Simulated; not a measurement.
All-electron atom: Np15+ in [Xe] 4f14 5d10 (the NIST ground configuration). All-electron calculation, scalar-relativistic Kohn-Sham, BLYP, spin-polarised, spherical densities, finite nucleus; Fermi nuclear charge, rms radius 5.7436 fm. Program: a radial shooting solver on a logarithmic mesh with Libxc functionals.

Radial electron density D(r) = 4 pi r^2 rho(r):

```
   r/bohr * D(r) (the largest magnitude, 183, reaches the edge; | marks zero)
0.0005383 |  *
0.0006217 |   *
0.0007122 |   *
0.0008225 |    *
0.0009424 |     *
 0.001088 |       *
 0.001247 |        *
  0.00144 |          *
 0.001663 |            *
 0.001905 |              *
   0.0022 |                 *
 0.002521 |                   *
 0.002911 |                      *
 0.003336 |                         *
 0.003852 |                             *
 0.004449 |                                *
 0.005097 |                                  *
 0.005886 |                                     *
 0.006744 |                                      *
 0.007788 |                                       *
 0.008923 |                                       *
  0.01031 |                                       *
   0.0119 |                                     *
  0.01363 |                                    *
  0.01575 |                                   *
  0.01804 |                                   *
  0.02083 |                                    *
  0.02387 |                                       *
  0.02757 |                                            *
  0.03184 |                                                 *
  0.03648 |                                                     *
  0.04212 |                                                      *
  0.04826 |                                                    *
  0.05574 |                                                *
  0.06386 |                                            *
  0.07375 |                                           *
  0.08517 |                                             *
  0.09758 |                                                 *
   0.1127 |                                                    *
   0.1291 |                                                  *
   0.1491 |                                            *
   0.1708 |                                    *
   0.1973 |                                *
   0.2278 |                                 *
    0.261 |                                    *
   0.3015 |                                     *
   0.3454 |                                *
   0.3989 |                        *
    0.457 |                 *
   0.5278 |            *
   0.6095 |           *
   0.6983 |          *
   0.8064 |        *
   0.9239 |     *
    1.067 |   *
    1.222 | *
    1.412 |*
     1.63 *
    1.868 *
    2.157 *
    2.472 *
```

D(r) has 4 maxima, at r = 0.00844, 0.0418, 0.116, 0.287 bohr, and minima at 0.0171, 0.0737, 0.205 bohr, inside which lie 1.84, 10.85, 30.09 electrons.

Run time: the run behind this needed 0.32 s of wall time on one thread (processor not recorded).
